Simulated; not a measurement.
The structure below was handed to an optimiser as a first guess. S(SiH3)2, start shape: linear; pre-relaxed with PBE/def2-TZVP. The geometry shown is the pre-relaxed one.

```xyz
9

S      0.0000     0.0000     0.0000
Si     0.0000     0.0000     2.1092
H     -1.4119     0.0000     2.5920
H      0.7060    -1.2227     2.5920
H      0.7060     1.2227     2.5920
Si     0.0000     0.0000    -2.1092
H      1.4119     0.0000    -2.5920
H     -0.7060    -1.2227    -2.5920
H     -0.7060     1.2227    -2.5920
```
Charge 0, spin multiplicity 1.

The numbers are results of frozen-core MP2/def2-TZVP, restricted, not measurements.

After 5 energy evaluations the energy has fallen by 0.48 kcal/mol and the intended bonds are there, in a shape that is linear. The end point (D3d): saddle of order 2 or more (190i, 190i, 39i cm⁻¹; values under 40i may be noise). The lowest imaginary mode moves mainly S1, H4, H8, H5, H9. The symmetry of the start probably held the run here.
Followed downhill from there, the structure relaxes by a further 25.9 kcal/mol and now the bonds are those of the previous point, in a shape that is bent, 98° (now against before: sorted bond angles differing by up to 82°). The end point (C2): minimum.

Final distances S1–Si2 2.142 Å, S1–Si6 2.142 Å; angles at S1 98°.

Bonds are judged by distance (1.2 times the sum of covalent radii, 1.32 for bridging hydrogen, 1.5 where pieces are held stiffly; atoms across a flat four-ring of two O, N, S or halogen bridges, and doubly bridged s-block atoms, are not joined).
